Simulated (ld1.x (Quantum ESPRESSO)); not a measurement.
PBEsol PAW dataset for phosphorus (P), scalar-relativistic all-electron reference.

```json
{"Element": "P (Z = 15)", "Generator": "ld1.x (Quantum ESPRESSO) 7.5", "Type": "PAW", "Functional": "PBEsol", "Relativity": "scalar-relativistic", "Frozen core": "[Ne]", "Valence charge": "5", "Reference configuration": "3s2 3p3", "Partial waves": "3s (bound): rcut 1.35, rcutus 1.70 bohr; 3s channel at 0.2 Ry: rcut 1.35, rcutus 1.70 bohr; 3p (bound): rcut 1.55, rcutus 2.10 bohr; 3p channel at 1.2 Ry: rcut 1.55, rcutus 2.10 bohr", "Local potential": "all-electron potential smoothed inside 2.00 bohr (lloc = -1)", "Core correction": "a·sin(br)/r model core, default radius (ld1.x builds one for every PAW set, though the input has nlcc=.false.)", "Augmentation charge": "BESSEL, radius 1.10 bohr"}
```

All-electron outer shells of the reference configuration (PBEsol, scalar-relativistic, ld1.x):

| shell | level (eV) | outermost node (bohr) | outermost maximum (bohr) |
| --- | --- | --- | --- |
| 2s | -173.57 | 0.14 | 0.42 |
| 2p | -124.33 | – | 0.36 |
| 3s | -13.92 | 0.66 | 1.58 |
| 3p | -5.48 | 0.64 | 1.83 |

Q: Does the generator finish with these settings?

A: No. ld1.x (Quantum ESPRESSO) 7.5 stopped with "new_paw_hamiltonian: negative rho": the spherical valence density built from the smooth waves and the augmentation charge turned negative at some radius.

Run time: the run behind this lasted 0.12 s of wall time on one thread (processor not recorded).
